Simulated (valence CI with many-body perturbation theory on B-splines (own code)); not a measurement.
No80+: E2, M1 decay

Method: relativistic CI+MBPT: four valence electrons over a frozen Dirac-Fock core [Ar], a basis of 9 s, 9 p, 10 d, 8 f, 5 g, 3 h, 1 i functions for each j, with the one-electron correlation potential Σ1 (screened to all orders), the two-electron term Σ2, the three-electron term Σ3, Breit, model QED; selected single and double excitations, second order for the rest (own B-spline code, finite nucleus).

The last digits are not significant, and no measured levels were compared; by estimate large intervals hold to a few tenths of a per cent, small ones and those within an open d or f shell to about a per cent. Only levels of the ground parity were solved; by the run's estimate the other parity begins above the list, which can be wrong where configurations are misplaced.

Lines 1 to 5 of 5 in falling wavelength, among levels below 2874000 cm⁻¹, chosen from the decays that carry over 1 % of a level's rate. Wavelengths and rates use the calculated energies. Electric multipoles are in the length gauge, E1 and E2 with the static RPA response of the core. S is in atomic units (e²a₀⁴ for E2 and M2, e²a₀⁶ for E3), for M1 in squared Bohr magnetons. Weak lines are less certain than strong ones. Lines between different terms over intervals too small for the method are left out, as are lines whose strength nearly cancels.

Levels are named by their leading jj configuration (3d3/2^4 stands for four electrons in 3d with j = 3/2), which in mixed levels can hold well under half, so a name can repeat and another be missing.

```json
{"λ vac (nm)": "298.5", "Upper": "(3d3/2^3 3d5/2) J=3", "Lower": "(3d3/2^3 3d5/2) J=2", "Type": "M1", "A (s⁻¹)": "3.01e+02", "S (a.u.)": "2.08e+00"}
{"λ vac (nm)": "94.27", "Upper": "(3d3/2^3 3d5/2) J=3", "Lower": "(3d3/2^3 3d5/2) J=4", "Type": "M1", "A (s⁻¹)": "7.36e+03", "S (a.u.)": "1.60e+00"}
{"λ vac (nm)": "51.91", "Upper": "(3d3/2^3 3d5/2) J=2", "Lower": "(3d3/2^3 3d5/2) J=1", "Type": "M1", "A (s⁻¹)": "6.30e+04", "S (a.u.)": "1.63e+00"}
{"λ vac (nm)": "3.941", "Upper": "(3d3/2^3 3d5/2) J=1", "Lower": "(3d3/2^4) J=0", "Type": "M1", "A (s⁻¹)": "3.60e+08", "S (a.u.)": "2.45e+00"}
{"λ vac (nm)": "3.663", "Upper": "(3d3/2^3 3d5/2) J=2", "Lower": "(3d3/2^4) J=0", "Type": "E2", "A (s⁻¹)": "2.31e+05", "S (a.u.)": "6.81e-05"}
```

Run time: the calculation behind this took 63 s of wall time on one thread of Intel Xeon Platinum 8259CL (Skylake/Cascade Lake). The host was shared with other jobs, which can slow a run.
